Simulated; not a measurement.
One change: `C=C[Si](O)(O)O[SiH3]` becomes `C=C[SiH](O)O`.

PBE0-D4/def2-TZVP geometries, multiplicity 1. Each molecule was computed in one conformer, which needn't be the lowest.

```json
{"property": "HOMO energy (ωB97M-V/def2-TZVPP) / eV", "`C=C[Si](O)(O)O[SiH3]`": "-10.33"}
{"property": "LUMO energy (PBE0/def2-TZVPP) / eV", "`C=C[Si](O)(O)O[SiH3]`": "-0.43"}
{"property": "HOMO energy (PBE0/def2-TZVPP) / eV", "`C=C[Si](O)(O)O[SiH3]`": "-8.05"}
{"property": "LUMO energy (B3LYP/def2-TZVPP) / eV", "`C=C[Si](O)(O)O[SiH3]`": "-0.64"}
{"property": "LUMO energy (ωB97M-V/def2-TZVPP) / eV", "`C=C[Si](O)(O)O[SiH3]`": "1.60"}
{"property": "size of the dipole moment (B3LYP/def2-TZVPP) / D", "`C=C[Si](O)(O)O[SiH3]`": "1.25"}
```

Question: Give the same properties after the change, and the shifts. (An estimate is asked.)

Answer: The calculation gave: 
| property | `C=C[SiH](O)O` | shift |
| --- | --- | --- |
| HOMO energy (ωB97M-V/def2-TZVPP) / eV | -10.31 | 0.02 |
| LUMO energy (PBE0/def2-TZVPP) / eV | -0.57 | -0.14 |
| HOMO energy (PBE0/def2-TZVPP) / eV | -8.04 | 0.01 |
| LUMO energy (B3LYP/def2-TZVPP) / eV | -0.79 | -0.15 |
| LUMO energy (ωB97M-V/def2-TZVPP) / eV | 1.46 | -0.14 |
| size of the dipole moment (B3LYP/def2-TZVPP) / D | 0.95 | -0.30 |

Dipoles are sizes alone; their direction can turn.

B3LYP here is the variant with VWN-RPA as its local correlation; programs differ in this.

Positive LUMOs are unbound, so they and the gaps depend on the basis.

Wall-clock times of runs on species here (11 to 15 atoms): PBE0-D4/def2-TZVPP single point (2 runs), 2.5 to 5 s each on 2 to 4 threads, plus one NVIDIA H100 GPU for one of the runs; PBE0-D4/def2-TZVP vibrational analysis, 2.1 min on 4 threads. They ran on AMD EPYC 7R13 or Arm Neoverse V2. The hosts and some GPUs were shared with other jobs. The program was a development build.
